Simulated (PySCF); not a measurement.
## One molecule, a ladder of functionals, a line

Molecule: SMILES CO[SiH2]CC#N, C$_{3}$H$_{7}$NOSi.

Mapped SMILES: `[CH3:1][O:2][SiH2:3][CH2:4][C:5]#[N:6]`. Hydrogens are named by the atom that carries them.

GIAO shieldings (ppm, equivalent atoms averaged) in PySCF 2.14 on the PBE0-D3(BJ)/def2-SVP geometry, basis pcSseg-1, gas phase, non-relativistic:

```csv
functional,exact exchange (%),σ(C1),σ(C4),σ(O2),σ(Si3)
BLYP,0,118.9,173.7,312.0,342.4
BP86,0,123.5,177.9,318.4,347.6
PBE,0,124.1,178.3,317.6,347.9
B3LYP,20,124.5,178.3,324.3,355.3
mPW1PW91,25,129.5,182.5,330.7,363.8
BHandHLYP,50,131.6,184.1,338.1,375.7
HF,100,142.2,192.7,354.8,412.9
```

(1) Fit each shielding as a line in the percentage of exact exchange.

(2) What does the line predict for PBE0 (25 %), and what does the run give?

## Answers

(1) σ(C1) = 122.2 + 0.20 x (rms 1.9 ppm); σ(C4) = 176.6 + 0.16 x (rms 1.7 ppm); σ(O2) = 317.0 + 0.39 x (rms 2.6 ppm); σ(Si3) = 345.2 + 0.66 x (rms 2.5 ppm). The functionals also differ in their semilocal parts, which the line can't hold; Hartree–Fock has no correlation at all.

(2) σ(C1): 127.2 predicted, 130.4 computed; σ(C4): 180.6 predicted, 183.4 computed; σ(O2): 326.8 predicted, 331.4 computed; σ(Si3): 361.7 predicted, 364.5 computed ppm.

Timing: 8 timed runs behind this (inputs of 13 atoms) took 9 to 27 s of wall time each (median 17 s), on one thread of Arm Neoverse N1. Of these: HF/pcSseg-1 NMR shielding, 9 s; B3LYP/pcSseg-1 NMR shielding, 17 s; BP86/pcSseg-1 NMR shielding, 25 s; BLYP/pcSseg-1 NMR shielding, 27 s. The times give a sense of scale, and aren't a controlled comparison. The hosts were shared with other jobs.
